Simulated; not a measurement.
Consider the substitution at a C–Zn bond: `C[CH2][Zn][CH3]` + `[NH2][SnH3]` → `CC[NH][SnH3]` + `[CH3][ZnH]`.

Computed with an electronic-structure code on PBE0-D4/def2-TZVP structures; ΔE is electronic, products minus reactants. CCSD(T)/CBS is the MP2 limit (def2-TZVPP, def2-QZVPP) plus CCSD(T) − MP2 in def2-TZVPP, frozen cores. Functionals use def2-TZVPP. B3LYP here is the variant with VWN-RPA as its local correlation; programs differ in this. HSE06 is defined as in plane-wave codes. def2 core potentials past Kr. For Sn outer-core shells are correlated without core-valence functions, which leaves a few kJ/mol of doubt a bond. Scalar relativity is left out up to krypton. Each species was taken in one conformer, which may not be the lowest.

`C[CH2][Zn][CH3]`:

```xyz
12

C    -0.104    1.136   -1.776
C    -0.512    1.183   -0.304
Zn   -0.007   -0.380    0.757
C     0.495   -1.936    1.810
H    -0.550    0.284   -2.297
H    -0.415    2.037   -2.317
H     0.979    1.051   -1.898
H    -0.079    2.069    0.175
H    -1.598    1.309   -0.221
H     1.538   -2.212    1.633
H    -0.126   -2.800    1.558
H     0.378   -1.742    2.880
```

`[NH2][SnH3]`:

```xyz
7

N     0.892    0.649   -0.660
Sn   -0.425   -0.533    0.341
H     0.462    1.164   -1.418
H     1.349    1.325   -0.061
H    -1.057   -1.611   -0.817
H     0.485   -1.337    1.537
H    -1.705    0.344    1.077
```

`CC[NH][SnH3]`:

Z-matrix (Å, degrees):
```
C
C 1 1.517
H 1 1.093 2 111.1
H 1 1.092 2 110.5 3 -120.9
H 1 1.094 2 110.7 3 119.6
N 2 1.454 1 111.1 3 178.4
H 2 1.103 1 109.0 3 -55.9
H 2 1.096 1 109.0 3 59.4
Sn 6 2.028 2 118.5 1 -170.3
H 6 1.013 2 110.5 1 57.7
H 9 1.706 6 105.8 2 64.3
H 9 1.718 6 112.2 2 -54.9
H 9 1.705 6 106.4 2 -176.0
```

`[CH3][ZnH]`:

```xyz
6

C    -0.516   -0.462    0.148
Zn    0.898    0.805   -0.258
H    -1.375   -0.317   -0.512
H    -0.168   -1.491    0.024
H    -0.862   -0.348    1.178
H     2.023    1.814   -0.580
```

```csv
level,ΔE (kJ/mol),difference from CCSD(T)/CBS
LDA (SPW92),37.1,-6.7
BLYP-D4,39.6,-4.2
r2SCAN-D4,43.0,-0.8
PBE0-D4,40.2,-3.6
r2SCAN0-D4,40.9,-2.9
BHLYP-D4,34.6,-9.2
B2PLYP,44.2,0.4
B3LYP,43.9,0.1
HSE06,43.4,-0.4
HF/def2-SVP,23.7,-20.1
CCSD/def2-SVP,32.1,-11.7
MP2/def2-TZVPP,47.2,3.4
SCS-MP2/def2-TZVPP,42.5,-1.3
SCS-MP2/def2-QZVPP,44.0,0.2
HF/CBS(def2),28.8,-15.0
MP2/CBS(def2),49.9,6.1
CCSD(T)/CBS,43.8,0
```

Largest T1 diagnostic among the species: 0.014.

The D4 term adds −5.5 kJ/mol with B3LYP and −3.1 kJ/mol with PBE0; it sums over pairs of atoms, weighted by their polarisabilities, and B3LYP, whose exchange is more repulsive, gets the larger term. Leaving LDA and LC-ωPBE aside and taking each functional with its dispersion term where it has one, the values, not all of them listed here, spread over 11.1 kJ/mol, from B97M-V to B2PLYP. LDA lies −9.2 kJ/mol from PBE without D4.

CCSD(T)/CBS has its own doubt, a few kJ/mol and more with outer-core shells, so smaller differences from it don't rank the levels.

Wall-clock times of runs on species here (6 to 13 atoms): BLYP-D4/def2-TZVPP single point (4 runs), 0.85 to 8.6 s each; BHLYP-D4/def2-TZVPP single point (4 runs), 0.95 to 8.1 s each; r2SCAN0-D4/def2-TZVPP single point (4 runs), 1.8 to 11 s each; B97M-V/def2-TZVPP single point (4 runs), 3.1 to 24 s each; MP2/def2-QZVPP single point (2 runs), 9.5 to 33 s each; CCSD(T)/def2-TZVPP single point (2 runs), 31 s to 5.7 min each. They ran on 2 to 4 threads of AMD EPYC 7R13 or Arm Neoverse V2 (where recorded). Some hosts were shared, and the program was a development build.
